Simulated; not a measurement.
Species: Ir2+. Configuration: [Xe] 4f14 5d7.

Calculated with a radial shooting solver on a logarithmic mesh with Libxc functionals: scalar-relativistic Kohn-Sham, B86b exchange with PBE correlation, spin-unpolarised, spherical densities, finite nucleus; Fermi nuclear charge, rms radius 5.4032 fm.

Energy parts (eV):
total: -485026.67
kinetic: 538998.78
electron-nucleus: -1201992.13
Hartree: 187404.96
exchange-correlation: -9438.28

Orbitals (lengths in bohr, moments of r in powers of bohr):
orbital  occ.  eigenvalue (eV)   <1/r>
1s          2        -76124.51   92.16
2s          2        -13332.13   21.59
2p          6        -11587.79   19.36
3s          2        -3131.942   8.002
3p          6        -2621.601   7.338
3d         10        -2058.940   6.918
4s          2        -682.0877   3.418
4p          6        -514.6470   3.095
4d         10        -308.7215   2.766
5s          2        -115.6353   1.376
4f         14         -79.8851   2.316
5p          6         -72.4482   1.165
5d          7         -24.4318  0.8025
6s          0         -21.4957  0.4962
6p          0         -14.0509  0.3870

The highest occupied level is 5d at -24.432 eV. The electron density at the nucleus is 1.949e+06 e/bohr^3 (large components only).

The calculation behind this took 0.2 s on one thread (processor not recorded).
